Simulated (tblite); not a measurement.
Compound: C6H5O3 (doublet state).
SMILES with atom numbers: `[O:1][CH2:2][c:3]1[cH:4][c:5](=[O:6])[cH:7][cH:8][o:9]1` (hydrogens: H10, H11 on C2; H12 on C4; H13 on C7; H14 on C8)

Cartesian coordinates in Å at the GFN2-xTB level; atoms count from 1:
```xyz
14
C6H5O3 angstrom
O     -2.625   -0.331    1.340
C     -2.209   -0.369    0.096
C     -0.685   -0.178   -0.014
C     -0.136    0.944   -0.507
C      1.317    1.138   -0.510
O      1.850    2.126   -0.976
C      2.025    0.020    0.101
C      1.357   -1.048    0.562
O      0.028   -1.185    0.503
H     -2.720    0.353   -0.577
H     -2.391   -1.383   -0.331
H     -0.743    1.738   -0.909
H      3.099    0.079    0.168
H      1.830   -1.905    1.021
```

The geometry is computed with GFN2-xTB (gas phase). This method treats the open shell by occupation alone, without spin polarisation.

Take the most abundant isotopes and a rigid rotor. The values belong to one conformer with, in the numbering `[O:1][CH2:2][c:3]1[cH:4][c:5](=[O:6])[cH:7][cH:8][o:9]1`, O1–C2–C3–C4 -109°.

Q: What are A, B and C (GHz)?

A: Ia = 145.65, Ib = 421.22, Ic = 538.48 u·Å²; 505379 MHz·u·Å²/I gives 3470, 1200 and 938.5 MHz, that is A = 3.4697, B = 1.1998, C = 0.9385 GHz.

Q: What kind of rotor is it?

A: An asymmetric top. Ray's parameter κ = (2B − A − C)/(A − C) = -0.794; −1 is the prolate and +1 the oblate limit.

Q: What does the inertial defect say?

A: Not planar: Δ = Ic − Ia − Ib = -28.39 u·Å². For a rigid frame Δ = −2 Σ m c², so Σ m c² = 14.19 u·Å² lies off the ab plane: 2.37 from hydrogen and 11.82 from heavier atoms. The atom farthest from that plane is 1.27 Å away.

Q: Estimate the classical rotational partition function at 10 K, 100 K and 500 K.

A: Point group C1, symmetry number σ = 1; q = (√π/σ)·√((kT/h)³/(ABC)), k/h = 20836.6 MHz/K: 2700 at 10 K, 85300 at 100 K, 954000 at 500 K.

For this open shell read J as N, the rotation without spin; fine and hyperfine splittings come on top. Its GFN2-xTB frequencies are all real (lowest 27 cm⁻¹). No vibrational averaging or centrifugal distortion is included, and the geometry carries the error of its method.

On Arm Neoverse V2, one thread, no GPU (shared host), this took 0.42 s of wall time. These figures are those of the optimisation.
